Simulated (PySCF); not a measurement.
## Steps of a relaxation of [Hf(CH3)3]+

[Hf(CH3)3]+ (singlet; a saddle point, relaxed within its symmetry). PySCF 2.14.0, RKS PBE0, Hf def2-SVP with ECP60, C def2-SVP, H def2-SVP; non-relativistic Hamiltonian with scalar-relativistic core potentials where named; density fitting; no spin-orbit coupling. Origin of the start: template. Columns: position (Å) and force (eV/Å). Energies are counted from the last step; some of the 10 steps are shown. Forces carry noise of the integration grid, about 0.01 to 0.03 eV/Å.

Run from Python with OMP_NUM_THREADS=2. Where DIIS fails, smearing, a level shift and second-order steps follow.
It took 40 s on 2 threads of Arm Neoverse V2, with other jobs on the host, from the converged density of the start.

```xyz
13
step 0  E = 0.111 eV
Hf    0.0000    0.0000    0.0000     0.00    0.00    0.00
C     2.1850    0.0000    0.0000    -1.34   -0.25    0.00
H     2.5483    0.5138   -0.8900     0.39    0.33   -0.37
H     2.5483    0.5138    0.8900     0.39    0.33    0.37
H     2.5483   -1.0277    0.0000     0.36   -0.44    0.00
C    -1.0925    1.8923    0.0000     0.88   -1.03    0.00
H    -1.7191    1.9500   -0.8900    -0.48    0.17   -0.36
H    -1.7191    1.9500    0.8900    -0.48    0.17    0.36
H    -0.3842    2.7207    0.0000     0.20    0.53    0.00
C    -1.0925   -1.8923    0.0000     0.45    1.28    0.00
H    -0.8292   -2.4638   -0.8900     0.09   -0.50   -0.37
H    -0.8292   -2.4638    0.8900     0.09   -0.50    0.37
H    -2.1641   -1.6930    0.0000    -0.56   -0.09    0.00
```

```xyz
13
step 3  E = 0.003 eV
Hf    0.0000    0.0000    0.0000     0.00    0.00    0.00
C     2.1599   -0.0143    0.0000     0.06   -0.02    0.00
H     2.5741    0.5218   -0.8795    -0.01   -0.01    0.01
H     2.5741    0.5218    0.8795    -0.01   -0.01   -0.01
H     2.5852   -1.0359    0.0000     0.03    0.02    0.00
C    -1.0675    1.8777    0.0000    -0.01    0.07    0.00
H    -1.7389    1.9683   -0.8795     0.02    0.00    0.01
H    -1.7389    1.9683    0.8795     0.02    0.00   -0.01
H    -0.3955    2.7567    0.0000    -0.03    0.01    0.00
C    -1.0923   -1.8633    0.0000    -0.05   -0.04    0.00
H    -0.8351   -2.4901   -0.8795     0.00    0.02    0.01
H    -0.8351   -2.4901    0.8795     0.00    0.02   -0.01
H    -2.1897   -1.7209    0.0000     0.01   -0.04    0.00
```

```xyz
13
step 6  E = 0.001 eV
Hf    0.0000    0.0000    0.0000     0.00    0.00    0.00
C     2.1659   -0.0231    0.0000    -0.03   -0.01    0.00
H     2.5726    0.5194   -0.8788    -0.01    0.00    0.00
H     2.5726    0.5194    0.8788    -0.01    0.00    0.00
H     2.6117   -1.0349    0.0000     0.00    0.00    0.00
C    -1.0629    1.8873    0.0000     0.02   -0.01    0.00
H    -1.7361    1.9682   -0.8788     0.00   -0.01    0.00
H    -1.7361    1.9682    0.8788     0.00   -0.01    0.00
H    -0.4096    2.7793    0.0000     0.00    0.00    0.00
C    -1.1030   -1.8642    0.0000     0.00    0.03    0.00
H    -0.8365   -2.4876   -0.8788     0.01    0.01    0.00
H    -0.8365   -2.4876    0.8788     0.01    0.01    0.00
H    -2.2021   -1.7444    0.0000     0.00    0.00    0.00
```

Problem. Where does the relaxation end?

Solution. It converges at step 9 in C3h:
```xyz
13
step 9  E = 0
Hf    0.0000    0.0000    0.0000
C     2.1632   -0.0296    0.0000
H     2.5618    0.5191   -0.8790
H     2.5618    0.5191    0.8790
H     2.6194   -1.0364    0.0000
C    -1.0560    1.8882    0.0000
H    -1.7305    1.9590   -0.8790
H    -1.7305    1.9590    0.8790
H    -0.4122    2.7866    0.0000
C    -1.1072   -1.8586    0.0000
H    -0.8313   -2.4781   -0.8790
H    -0.8313   -2.4781    0.8790
H    -2.2072   -1.7503    0.0000
```

Problem. How did the contacts change?

Solution. 
| contact | start (Å) | end (Å) |
| --- | --- | --- |
| Hf1–C2 (CH3) | 2.185 | 2.163 |
| Hf1–C6 (CH3) | 2.185 | 2.163 |
| Hf1–C10 (CH3) | 2.185 | 2.163 |
